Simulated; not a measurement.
`C[N]=[Nb]([CH3])([NH2])[Cl]` + H–F → `C[N]=[Nb]([CH3])([NH2])[F]` + HCl at 400 K and 1 bar (ligand exchange at the Nb–Cl bond).

Calculated with an electronic-structure code (gas phase, PBE0-D4/def2-TZVP geometries, no zero-point term in ΔE). CCSD(T)/CBS adds triple-zeta CCSD(T) − MP2 to the extrapolated MP2 energy (def2 sets, frozen cores). This one scheme is used for every species. def2 core potentials past Kr. For Nb outer-core shells are correlated without core-valence functions, which leaves a few kJ/mol of doubt a bond. Each species was taken in one conformer, which may not be the lowest.

```json
{"species": "`C[N]=[Nb]([CH3])([NH2])[Cl]`", "CCSD(T)/CBS energy (Eh)": "-707.14543", "H − E (kJ/mol)": "319.4", "S (J/(mol·K))": "480.0"}
{"species": "H–F", "CCSD(T)/CBS energy (Eh)": "-100.39570", "H − E (kJ/mol)": "36.5", "S (J/(mol·K))": "182.2"}
{"species": "`C[N]=[Nb]([CH3])([NH2])[F]`", "CCSD(T)/CBS energy (Eh)": "-347.15571", "H − E (kJ/mol)": "320.3", "S (J/(mol·K))": "464.2"}
{"species": "HCl", "CCSD(T)/CBS energy (Eh)": "-460.38127", "H − E (kJ/mol)": "29.6", "S (J/(mol·K))": "195.4"}
```

H − E and S are ideal-gas, rigid-rotor, harmonic terms from PBE0-D4/def2-TZVP, for one conformer and one mirror image of each species. 1 Eh = 2625.50 kJ/mol, R = 8.31446 J/(mol·K).

Q: By hand: ΔE, ΔH, ΔS and ΔG.

A: ΔE = (-347.15571) + (-460.38127) − (-707.14543) − (-100.39570) = 0.00415 Eh = 10.9 kJ/mol. Δ(H − E) = 320.3 + 29.6 − 319.4 − 36.5 = -6.0, so ΔH = 4.9 kJ/mol. ΔS = 464.2 + 195.4 − 480.0 − 182.2 = -2.6 J/(mol·K). ΔG = 4.9 − 400 × (-2.6)/1000 = 5.9 kJ/mol.

Q: By hand: the equilibrium constant, and the temperature at which ΔG would vanish if ΔH and ΔS stayed fixed.

A: log₁₀ K = −ΔG/(RT ln 10) = -0.8. ΔH and −TΔS have one sign here, so there is no such temperature.

The number of gas molecules stays the same, so ΔS is small and ΔH decides. The sign of ΔG lies within the doubt. A doubt of 5 kJ/mol in ΔE shifts log₁₀ K by 0.7 here. Other conformers and mirror images would add mixing entropy, several J/(mol·K) or more a flexible species. Modes under 60 cm⁻¹, often nearly free rotors, make the harmonic entropy too high. These are equilibria of isolated gas molecules and say nothing of rates. Largest T1 diagnostic: 0.019 (customary marks: 0.02 for closed shells, 0.045 for open ones).

ΔS is within the doubt of such terms, so its sign, and with it that verdict, could turn.

Wall times of runs on species here (2 to 14 atoms): PBE0-D4/def2-TZVP relaxation (4 runs), 0.65 s to 4.8 min each on 2 to 3 threads, plus one NVIDIA H100 GPU for 2 of the runs; PBE0-D4/def2-TZVP vibrational analysis (4 runs), 1.2 s to 3.1 min each on 2 to 3 threads, plus one NVIDIA H100 GPU for 2 of the runs. The processor wasn't recorded. Some GPUs were shared, so the times are rough. The program was a development build.
